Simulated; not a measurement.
Reactions of `BB(N)O`.

Gas-phase electronic energies from the program, PBE0-D4/def2-TZVP geometries. CBS: MP2 limit from def2 TZ/QZ plus the TZ coupled-cluster correction, frozen cores. This one scheme is used for every species. DFT in def2-TZVPP. def2 core potentials past Kr. For Ge, Sn outer-core shells are correlated without core-valence functions, which leaves a few kJ/mol of doubt a bond. Scalar relativity is left out up to krypton. One conformer a species, not always the lowest.

```
                                                                       reaction  CCSD(T)/CBS(def2) (kJ/mol)
`BB(N)O` + `[CH3][Ge]([NH2])([OH])[F]` → `BB(C)O` + `[NH2][Ge]([NH2])([OH])[F]`                           ?
                          `BB(N)O` + `C#[C][SnH3]` → `[BH2][SnH2][C]#C` + `NBO`                         -29
                                `BB(N)O` + `C=C(O)C#N` → `BC(=C)O` + `N#CB(N)O`                           ?
                                               `BB(N)O` + HCl → `NB(O)Cl` + BH₃                        -115
                              `BB(N)O` + `CC(O)[SiH3]` → `BOC(C)[SiH3]` + `NBO`                        -187
                                                `BB(N)O` + H₂O → `NB(O)O` + BH₃                        -134
```

(1) Fill in the missing values. (An estimate is asked.)

Largest T1 diagnostic: 0.014, for `C#[C][SnH3]`.

Results:

(1) The calculation gave: `BB(N)O` + `[CH3][Ge]([NH2])([OH])[F]` → `BB(C)O` + `[NH2][Ge]([NH2])([OH])[F]`: +78.5 kJ/mol; `BB(N)O` + `C=C(O)C#N` → `BC(=C)O` + `N#CB(N)O`: -131.9 kJ/mol.

Wall times of runs on species here (2 to 14 atoms): PBE0-D4/def2-TZVPP single point (17 runs), 0.2 to 15 s each; PBE0-D4/def2-TZVP vibrational analysis (15 runs), 0.8 s to 6.5 min each. They ran on 2 to 4 threads of various Arm Neoverse and Intel Xeon processors (where recorded). Some hosts were shared, and the program was a development build.
